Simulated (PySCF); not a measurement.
**Identify the compound**

Molecular formula: C$_{4}$H$_{10}$O$_{2}$Si$_{2}$. Simulated spectra:

¹H NMR (400 MHz, computed): δ 5.31 (m, 2H), 4.67 (m, 2H), 3.95 (s, 3H), 1.94 (s, 3H).

¹³C{¹H} NMR (computed): δ 162.3, 141.8, 62.1, 17.3.

All values are calculated (PySCF): GIAO PBE0/pcSseg-1 shieldings, GFN2-xTB structure. Gas phase, one computed conformer, one averaged value for each set of equivalent atoms, non-relativistic.

Shifts are taken against calculated references (same method and geometry level): TMS for ¹H (σref 31.72) and ¹³C (σref 186.93).

Problem. Which of these isomers gave the spectra?
A. CC(=O)[Si@@H]1C[C@H]1O[SiH3]
B. C#CCCO[SiH2]O[SiH3]
C. COC(=O)/C([SiH3])=C\[SiH3]
D. COC1=C(C)O[SiH2][SiH2]1
E. C=C[Si@@H](O)C(=C)O[SiH3]
F. CC(=O)[C@@H]1[SiH2][C@H]1O[SiH3]

Solution. D. 

1. The formula gives 2 degrees of unsaturation (1 ring in the answer).
2. 4 carbon signals for 4 carbons: no two carbons are equivalent.
3. Carbon types of the structure: 2 × C, 2 × CH3, leaving 4 H on heteroatoms.
4. δC 162.3, 141.8: alkene carbon bearing oxygen; an sp2 carbon further deshielded by the attached heteroatom.
5. δC 62.1: methyl carbon bonded to O; the inductive effect lowers its shielding.
6. δC 17.3: allylic methyl carbon; saturated and bonded to C and H only.
7. δH 3.95: hydrogen on a methyl carbon bonded to O; its carbon carries O, an electronegative neighbour.
8. δH 1.94: hydrogen on an allylic methyl carbon; allylic position.

The others: CC(=O)[Si@@H]1C[C@H]1O[SiH3] would give 6 signals for carbon-bound and other non-exchanging H, not 4; C#CCCO[SiH2]O[SiH3] would give 5 signals for carbon-bound and other non-exchanging H, not 4; COC(=O)/C([SiH3])=C\[SiH3] has carbons computed at 182.8, 177.7, 150.2, 52.9, with a different DEPT pattern; C=C[Si@@H](O)C(=C)O[SiH3] would give 7 signals for carbon-bound and other non-exchanging H, not 4; CC(=O)[C@@H]1[SiH2][C@H]1O[SiH3] would give 6 signals for carbon-bound and other non-exchanging H, not 4.

Shifts are as computed. Against solution values, carbons near 30 ppm lie about +3 ppm off and those near 130 ppm about +5 ppm. Of 1309 compounds with measured shifts, 239 miss one by over three times the rms of a fit or turn the order of signals round; such compounds aren't used in these exercises. No couplings were computed; multiplicities are counted from neighbouring protons, with m where these are inequivalent, close in shift, in a saturated or five-membered ring or joined by F or P, and br s for small geminal =CH2 splittings.

Run times: 6 timed runs behind this (PBE0/pcSseg-1 NMR shielding; inputs of 18 atoms) needed 42 to 83 s of wall time each (median 68 s), on one thread of Arm Neoverse N1 or Arm Neoverse V1. The hosts were shared, so the times are rough.
